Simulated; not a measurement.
Basis sets compared for W(C6H5iPr)(CO)3 (C₁₂H₁₂O₃W). Total charge 0; singlet. Geometry PBE-D4/def2-SVP. The program on 2 threads of AMD EPYC 7R13 on a shared host and a share (18 GiB) of an NVIDIA H100 80GB HBM3; times are rough, and most runs start from earlier orbitals.

Cartesian coordinates in Å:
```
C 0.133 -0.636 0.299
C -0.283 -0.743 1.758
C 0.117 -2.130 2.299
C 0.255 0.383 2.646
C -0.707 -1.233 -0.713
C -0.336 -1.185 -2.083
C 0.911 -0.596 -2.483
C 1.738 -0.006 -1.490
C 1.372 -0.055 -0.102
C 0.464 2.848 -1.399
C -1.700 1.813 -0.051
C -1.562 1.610 -2.795
O 1.007 3.884 -1.442
O -2.469 2.202 0.743
O -2.255 1.893 -3.694
W -0.369 1.044 -1.307
H -1.393 -0.680 1.767
H -0.246 -2.262 3.338
H 1.220 -2.246 2.306
H -0.305 -2.949 1.683
H 1.358 0.327 2.763
H -0.180 0.305 3.662
H -0.002 1.380 2.238
H -1.664 -1.687 -0.419
H -1.007 -1.609 -2.843
H 1.196 -0.561 -3.542
H 2.676 0.485 -1.784
H 2.033 0.403 0.645
```

In the def2 sets W takes a core potential; there is no spin–orbit coupling. Single mean-field runs in def2-TZVP are fitted with def2-universal-jkfit. Another isomer (singlet) lies 0.36 eV lower at PBE0-D4/def2-TZVP; other spin states weren't run for this one.

| level | functions | energy (Eh) | HOMO (eV) | LUMO (eV) | wall time |
| --- | --- | --- | --- | --- | --- |
| PBE-D4/def2-SVP | 302 | -756.1365 | -5.13 | -2.31 | 3 s |
| PBE0-D4/def2-SVP | 302 | -756.0980 | -5.99 | -1.57 | 2.7 s |

Task: Estimate the rows for PBE-D4/def2-TZVP (with forces), PBE0-D4/def2-TZVP.

Result: 
```csv
level,functions,energy (Eh),HOMO (eV),LUMO (eV),wall time
PBE-D4/def2-TZVP (with forces),577,-756.9160,-5.19,-2.40,4.2 s
PBE0-D4/def2-TZVP,577,-756.8749,-5.99,-1.61,3.2 s
```
